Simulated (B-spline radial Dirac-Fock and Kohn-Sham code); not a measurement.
**Energy-loss ionisation edge M4 of Sr**

System: neutral strontium in the configuration [Kr] 5s2. Method: the first Born approximation with generalised oscillator strengths from a Dirac-Hartree-Slater potential (longitudinal and transverse terms; continuum final states only, so no white lines or fine structure). Computed with a radial B-spline solver. The edge is taken at 136.0 eV (tabulated value).

Input file task.json (cfg lists n, l and occupation; rrms is the nuclear radius in fm):

```json
{"items": [{
  "Z": 38,
  "q": 0,
  "cfg": [[1, 0, 2], [2, 0, 2], [2, 1, 6], [3, 0, 2], [3, 1, 6], [3, 2, 10], [4, 0, 2], [4, 1, 6], [5, 0, 2]],
  "A": 88,
  "rrms": 4.224,
  "do": "eels",
  "beams": [[60, 20], [100, 10], [100, 20], [100, 50], [100, 100], [120, 5], [120, 50], [120, 100], [200, 5], [200, 50], [200, 100], [300, 5], [300, 10], [300, 50]],
  "edges": {"M4": 136.0}
}]}
```

Run with: `python xray2_run.py task.json out`

Generalised oscillator strength df/dE of the whole subshell in 10⁻³ per eV, against momentum transfer:

| q (1/a₀) | 20 eV above | 40 eV above | 80 eV above | 150 eV above |
| --- | --- | --- | --- | --- |
| 0.0400 | 7.52 | 14.6 | 18.1 | 14.9 |
| 0.0695 | 7.52 | 14.6 | 18.1 | 14.9 |
| 0.121 | 7.51 | 14.6 | 18.0 | 14.9 |
| 0.210 | 7.47 | 14.5 | 18.0 | 14.9 |
| 0.365 | 7.36 | 14.3 | 17.8 | 14.8 |
| 0.634 | 7.06 | 13.5 | 17.2 | 14.7 |
| 1.10 | 6.31 | 11.6 | 15.6 | 14.2 |
| 1.91 | 4.84 | 7.82 | 11.4 | 12.5 |
| 3.33 | 2.50 | 3.29 | 4.84 | 6.98 |
| 5.78 | 0.481 | 0.619 | 0.913 | 1.42 |
| 10.0 | 0.0657 | 0.0771 | 0.103 | 0.158 |
| 17.5 | 0.00403 | 0.00457 | 0.00585 | 0.00827 |
| 30.3 | 5.39e-05 | 6.12e-05 | 7.71e-05 | 0.000106 |

As q goes to zero the values tend to the optical oscillator strength. At 150 eV above the edge the largest value on this grid is at q = 0.0400 per a₀; a free electron at rest would take up the loss of 286 eV at q = 4.58 per a₀, where the Bethe ridge forms once the loss is well above the edge energy.
